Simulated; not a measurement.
HBCl, charge +1, singlet, at a GFN2-xTB geometry (a state made from the parent by changing its charge). Base run: HF/def2-SV(P).

Input for the program:
Input:
```yaml
crystal:
  periodic: [false, false, false]
  atoms:
    - {symbol: B, position_ang: [-0.00000000, -0.00000000, -1.06806597]}
    - {symbol: Cl, position_ang: [0.00000000, 0.00000000, 0.44524711]}
    - {symbol: H, position_ang: [-0.00000000, -0.00000000, -2.22887109]}
basis:
  gaussian:
    orbitals: def2-SV_P_.json
hamiltonian:
  xc: hf
total_charge: 1
```
The basis file holds def2-SV(P) in the JSON format of the Basis Set Exchange.

Each row names what was changed in the base input (with any setting that the change needs).

| change | basis functions | E (Eh) |
|---|---|---|
| base | 34 | -484.28700 |
| basis = 6-31G** | 39 | -484.43753 |
| basis = cc-pV(D+d)Z | 42 | -484.46432 |
| basis = 6-311G** | 51 | -484.46822 |
| basis = def2-SVPD | 55 | -484.29438 |
| basis = aug-cc-pVDZ | 59 | -484.46230 |
| basis = def2-TZVP | 74 | -484.47976 |
| basis = cc-pVTZ | 78 | -484.48610 |
| basis = pc-2 | 78 | -484.48070 |
| basis = pcseg-2 | 78 | -484.47851 |
| basis = cc-pV(T+d)Z | 83 | -484.48815 |
| basis = aug-cc-pVTZ | 119 | -484.48656 |
| basis = def2-QZVP | 157 | -484.49413 |

Totals compare only among sets that treat the same electrons; sets with core potentials leave the core out.
